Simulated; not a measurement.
Results of a calculation; reference values are marked as such.
All-electron atom: Rn LXXX in [He] 2s2 2p3 (the NIST ground configuration). Level of theory: non-relativistic Kohn-Sham, PBE, spin-polarised, spherical densities, point nucleus; open shells are filled with parallel spins first (spin-orbit coupling, left out, can overturn this in heavy ions); relativity is left out, which matters for an element this heavy (a radial shooting solver on a logarithmic mesh with Libxc functionals).

Unscreened Slater integrals over Kohn-Sham orbitals (hartree). They are taken over the spin-up orbitals. Empty in this configuration: 3s.

integral,value
"F0(2p,2p)",15.074
"F2(2p,2p)",7.2705
"F0(2p,2s)",13.525
"G1(2p,2s)",7.4298
"F0(2p,1s)",20.226
"G1(2p,1s)",4.1017
"F0(2p,3s)",7.1423
"G1(2p,3s)",0.77024
"F0(2s,2s)",12.582
"F0(2s,1s)",17.574
"G0(2s,1s)",1.7998
"F0(2s,3s)",6.9375
"G0(2s,3s)",0.60970
"F0(1s,1s)",53.405
"F0(1s,3s)",8.1805
"G0(1s,3s)",0.45881
"F0(3s,3s)",5.4655

Derived for the open shells (J is the average intra-shell exchange parameter used in DFT+U). 2p: J = F2/5 = 1.454 hartree.

Cost: the calculation behind this took 0.08 s of wall time on one thread (processor not recorded).
